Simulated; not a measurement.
Question: Successive ionisation energies (eV) of one element, from differences of total energies of ions in their ground configurations, starting at charge 66: 7574.5, 8030.8, 8177.5, 8324.7, 8472.0, 9339.3, 9501.1, 9844.5, 9987.1, 21204, 21600, 21998, 22397, 25611, 26083, 26736, 27090, 107964, 109627. Method: Dirac Kohn-Sham, relativistic LDA (MacDonald-Vosko exchange, VWN5 correlation), spin-unpolarised, spherical densities, finite nucleus; open shells fill j = l - 1/2 first; Fermi nuclear charge, rms radius 5.5391 fm; computed with a radial shooting solver on a logarithmic mesh with Libxc functionals. Which element is it?

Answer: Astatine (Z = 85). The first species listed is At66+ in [Ar] 3d1, the last At84+ in 1s1.

Run times: 19 timed runs behind this took 0.01 to 0.04 s of wall time each (median 0.03 s), on one thread (processor not recorded).
